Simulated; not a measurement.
Isolated molecules relaxed with PBE0-D4/def2-TZVP; ΔE leaves out vibrations. CCSD(T)/CBS adds triple-zeta CCSD(T) − MP2 to the extrapolated MP2 energy (def2 sets, frozen cores). Functionals use def2-TZVPP. One conformer a species, not always the lowest.

`B[SiH](N)F` + `COC(O)S` → `BSC(O)OC` + `N[SiH2]F`  (cleavage of the B–Si bond)

CCSD(T)/CBS gives -139.9 kJ/mol.

Question: Another level gave -142.5 kJ/mol. Which?
A. r2SCAN-D4/def2-TZVPP
B. B2PLYP/def2-TZVPP
C. HF/def2-TZVPP
D. CCSD/def2-TZVPP

Answer: B. B2PLYP -142.5, r2SCAN-D4 -147.5, HF/def2-TZVPP -125.8, CCSD/def2-TZVPP -134.8 kJ/mol.

Largest T1 diagnostic among the species: 0.014.

In def2-TZVPP, CCSD(T) changes the Hartree–Fock value by −14.4 kJ/mol (the triples alone add −5.4 kJ/mol) and MP2 changes it by −23.2 kJ/mol.

CCSD(T)/CBS has its own doubt, a few kJ/mol and more with outer-core shells, so smaller differences from it don't rank the levels.

Wall-clock times of runs on species here: PBE0-D4/def2-TZVP vibrational analysis (2 runs), 43 to 87 s each. They ran on 2 threads of Intel Xeon Platinum 8488C (where recorded). Some shared hosts; development build.
